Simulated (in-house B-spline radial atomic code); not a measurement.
Whole-atom quantities along the 98-electron series, configuration [Rn] 5f12. Computed with a radial B-spline atomic code at the basis-set limit: non-relativistic Hartree-Fock, average of the configuration, point nuclei.

For ions that NIST doesn't list, the configuration is carried over from the isoelectronic series.

This level leaves out relativity, spin-orbit splitting included, which matters for heavy ions.

| ion | Z | E/Z² (Eh) | Σ<r²> (bohr²) | n(0)/Z³ (bohr⁻³) | Lamb diamagnetic shielding (ppm) | repulsion over attraction |
| --- | --- | --- | --- | --- | --- | --- |
| Cn14+ | 112 | -3.2588 | 26.245 | 0.72651 | 15209.5 | 0.14809 |
| Fl16+ | 114 | -3.2787 | 24.086 | 0.72694 | 15546.8 | 0.14649 |
| Mc17+ | 115 | -3.2886 | 23.12 | 0.72715 | 15715.4 | 0.14568 |
| Lv18+ | 116 | ? | ? | ? | ? | ? |
| Ts19+ | 117 | ? | ? | ? | ? | ? |
| Og20+ | 118 | -3.3173 | 20.59 | 0.72777 | 16220.6 | 0.14328 |

Task: Fill in the row of Lv18+.

Result: E/Z² (Eh): -3.2983; Σ<r²> (bohr²): 22.22; n(0)/Z³ (bohr⁻³): 0.72736; Lamb diamagnetic shielding (ppm): 15883.8; repulsion over attraction: 0.14488.

Task: Fill in the row of Ts19+.

Result: E/Z² (Eh): -3.3078; Σ<r²> (bohr²): 21.378; n(0)/Z³ (bohr⁻³): 0.72756; Lamb diamagnetic shielding (ppm): 16052.2; repulsion over attraction: 0.14408.

Task: With what power of Z does the column «Σ<r²> (bohr²)» change over this range?

Result: A fit of the logarithm of its size against log Z from Z = 112 to 118 has slope -4.65. Unscreened non-relativistic hydrogenic orbitals would give -2.

Run times: 6 timed runs behind this took 0.09 to 0.15 s of wall time each (median 0.11 s), on one thread (processor not recorded).
